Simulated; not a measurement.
All-electron atom: Si IV in [He] 2s1 2p6 3s1 3p1 (not the ground configuration). All-electron calculation, scalar-relativistic Kohn-Sham, r2SCAN, spin-polarised, spherical densities, finite nucleus; open shells are filled with parallel spins first; meta-GGA in the generalised Kohn-Sham scheme; Fermi nuclear charge, rms radius 3.1224 fm. Program: a radial shooting solver on a logarithmic mesh with Libxc functionals.

Unscreened Slater integrals over Kohn-Sham orbitals (cm^-1). They are taken over the spin-up orbitals.

F0(3p,3p): 105990
F2(3p,3p): 54867
F0(3p,3s): 109900
G1(3p,3s): 74228
F0(3p,2p): 142150
F2(3p,2p): 26829
G0(3p,2p): 11127
G2(3p,2p): 11138
F0(3p,2s): 140490
G1(3p,2s): 8686.0
F0(3s,3s): 114380
F0(3s,2p): 150200
G1(3s,2p): 12024
F0(3s,2s): 148980
G0(3s,2s): 9577.9
F0(2p,2p): 392260
F2(2p,2p): 181760
F0(2p,2s): 373870
G1(2p,2s): 222940
F0(2s,2s): 361810

Derived for the open shells (J is the average intra-shell exchange parameter used in DFT+U). 3p: J = F2/5 = 10970 cm^-1.

Cost: the calculation behind this needed 0.11 s of wall time on one thread (processor not recorded).
